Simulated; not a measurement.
## A barrier at the coupled-cluster level

Start structure (C₂H₇AlOS, singlet), relaxed at PBE0-D4/def2-TZVP:

```csv
atom,x (Å),y (Å),z (Å)
Al1,-0.8729,0.1633,0.1886
O2,0.3800,1.0595,-0.5011
C3,1.7226,0.8036,-0.7881
S4,-2.7812,1.2098,0.3443
H5,-2.2744,2.3228,-0.2147
C6,-0.6575,-1.6649,0.8046
H7,2.3649,1.5125,-0.2547
H8,2.0316,-0.2108,-0.5038
H9,1.9091,0.9235,-1.8606
H10,-1.5799,-2.0551,1.2412
H11,-0.3710,-2.3272,-0.0180
H12,0.1287,-1.7372,1.5623
```

The step: C₂H₇AlOS ([CH3][O][Al]([CH3])[SH]) → CH₃AlS ([CH3][Al][S]) + CH₄O ([CH3][OH]) (still joined by a long Al–O bond); bonds formed: O2–H5; bonds broken: S4–H5; bonds weakened to dative contacts: Al1–O2. Basis: def2-TZVPP and def2-QZVPP; cores frozen in the correlated methods. Extrapolation: Hartree–Fock as exp(−7.88 √X), correlation as X^−2.97. Energies below are by CCSD(T) at an estimated basis limit (MP2 extrapolated from triple and quadruple zeta, plus CCSD(T) − MP2 in triple zeta).

Problem. What are the electronic barrier and the energy of the step, from the start structure to the end structure? (Judge from chemistry; the value comes from the calculation.)

Solution. The calculation gives: Barrier 34.04 kcal/mol; step energy 28.45 kcal/mol (uphill); reverse barrier, their difference, 5.59 kcal/mol. Barrier and step energy count from the start structure, the reverse barrier from the end structure.

The saddle point: One imaginary mode of 1028i cm⁻¹.
```json
{"pair": "O2–H5", "start (Å)": "2.95", "saddle (Å)": "1.18", "end (Å)": "0.98"}
{"pair": "Al1–O2", "start (Å)": "1.69", "saddle (Å)": "1.84", "end (Å)": "1.94"}
{"pair": "S4–H5", "start (Å)": "1.34", "saddle (Å)": "1.78", "end (Å)": "2.51"}
```

Zero-point energy (harmonic, PBE0-D4): ZPE is 54.78 kcal/mol at the start and 53.98 kcal/mol at the saddle, so the barrier goes from 34.04 to 33.24 kcal/mol.

The T1 diagnostic stays at or below 0.014.

Labels in which every atom is bracketed show which atoms are joined, not bond orders.

For scale, one of the runs: CCSD(T)/def2-TZVPP, 275 basis functions, launched by `dft run in.yaml --threads 8 --pin off --events-out ev --progress --plain --max-ram 19148MiB`. The run took 60 s on 8 CPU threads of a Oxide Virtual Turin-like (shared host), with 7.2 GiB of host memory at its peak.
